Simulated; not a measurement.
Species: Dy II. Configuration: [Xe] 4f10 6s1.

Method: scalar-relativistic Kohn-Sham, PBE, spin-unpolarised, spherical densities, point nucleus; computed with a radial shooting solver on a logarithmic mesh with Libxc functionals.

Energy parts (eV):
| part | energy |
|---|---|
| total | -330809.53 |
| kinetic | 356936.19 |
| electron-nucleus | -809188.31 |
| Hartree | 128595.17 |
| exchange-correlation | -7152.57 |

Orbitals (lengths in bohr, moments of r in powers of bohr; r(max) is where P^2 peaks):
\begin{tabular}{lrrrrr}
orbital & occ. & eigenvalue (eV) & r(max) & <r^2> & <1/r> \\ \hline
1s & 2 & -53669.32 & 0.01337 & 0.0006092 & 74.58 \\
2s & 2 & -8942.476 & 0.07603 & 0.009518 & 17.33 \\
2p & 6 & -7934.599 & 0.06169 & 0.007707 & 16.09 \\
3s & 2 & -1995.466 & 0.2154 & 0.06284 & 6.377 \\
3p & 6 & -1686.120 & 0.2117 & 0.06313 & 5.976 \\
3d & 10 & -1288.618 & 0.1729 & 0.05283 & 5.668 \\
4s & 2 & -399.8191 & 0.4940 & 0.3170 & 2.688 \\
4p & 6 & -298.0101 & 0.5160 & 0.3589 & 2.465 \\
4d & 10 & -159.4320 & 0.5345 & 0.4318 & 2.173 \\
4f & 10 & -9.5396 & 0.5391 & 1.058 & 1.554 \\
5s & 2 & -55.4166 & 1.158 & 1.907 & 1.017 \\
5p & 6 & -31.8313 & 1.324 & 2.712 & 0.8451 \\
6s & 1 & -8.8452 & 3.237 & 15.56 & 0.3374 \\
\end{tabular}

The highest occupied level is 6s at -8.845 eV. Summed over all electrons, <r^2> = 54.43 bohr^2, which gives a Langevin (diamagnetic) susceptibility term of -43.1 x 10^-6 cm^3/mol.

The run behind this took 0.2 s of wall time on one thread (processor not recorded).
